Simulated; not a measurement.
C2H6MgS, SMILES [CH3][Mg][S]C.

The structure is a stationary point at B3LYP-D3(BJ)/def2-SVP. The structure was generated by enumeration; whether it is a known compound was not checked. Other conformers were not sampled.

Two levels are set side by side: PBE/def2-SVPD and CAM-B3LYP/def2-SVPD. Energy differences of separate SCF runs at the same geometry; the states with an electron removed or added have multiplicity 2 and 2. Differences are taken from unrounded values.

```json
[
 {"quantity": "vertical ionisation energy (eV)", "CAM-B3LYP": "8.56"},
 {"quantity": "vertical singlet–triplet gap (eV)", "CAM-B3LYP": "4.40"}
]
```

Q: What does PBE give, and how far is it from CAM-B3LYP? (The exact figures need the calculation; the answer reports its results.)

A: 
```
quantity                            PBE  PBE minus CAM-B3LYP
---------------------------------  ----  -------------------
vertical ionisation energy (eV)    8.26                -0.30
vertical singlet–triplet gap (eV)  3.83                -0.57
```
